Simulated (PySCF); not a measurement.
**Simulated characterisation data**

[PySCF 2.14.0 with density-fitted response routines: geometry from PBE0-D3(BJ)/def2-SVP; NMR shieldings at PBE0/pcSseg-1/GIAO; a single conformation; in vacuum; fast rotation and ring inversion assumed for equivalent nuclei; non-relativistic]

Referencing at the same level of theory: TMS for ¹H, ¹³C. Where no couplings were computed, multiplicities follow the n + 1 count of equivalent neighbours, and m marks all less simple cases (inequivalent or close neighbours, rings, F or P nearby). Shifts are as computed. Against solution values, carbons near 30 ppm lie about +2 ppm off and those near 130 ppm about +5 ppm; carbons on S a further +3 ppm. Of 1309 compounds with measured shifts, 239 miss one by over three times the rms of a fit or turn the order of signals round; such compounds aren't used in these exercises. OH and NH positions are gas-phase values without hydrogen bonding to other molecules.

Compound 1 (C$_{7}$H$_{8}$N$_{2}$S). ¹H NMR (600 MHz, computed): δ 7.36 (m, 1H), 6.04 (m, 1H), 4.68 (d, 2H), 2.38 (s, 3H), 2.22 (t, 1H). ¹³C{¹H} NMR (computed): δ 143.1, 142.1, 108.3, 80.7, 80.6, 40.6, 20.2. Structure: `C#CCn1nccc1SC`.

Compound 2 (C$_{2}$H$_{11}$N$_{3}$Si$_{3}$). ¹H NMR (600 MHz, computed): δ 6.45 (m, 1H), 6.38 (m, 1H), 6.37 (m, 1H), 5.41 (m, 2H), 5.31 (m, 1H), 5.26 (m, 2H), 0.53 (br s, 1H), 0.04 (br s, 2H). ¹³C{¹H} NMR (computed): δ 146.9, 145.8. Structure: `[SiH2]1N[SiH2]N[SiH](C=C)N1`.

Cost: of two timed runs behind this (PBE0/pcSseg-1 NMR shielding; inputs of 18 to 19 atoms), the shorter took 33 s of wall time and the longer 37 s, on one thread of Arm Neoverse V2. The hosts were shared with other jobs, which can slow a run.
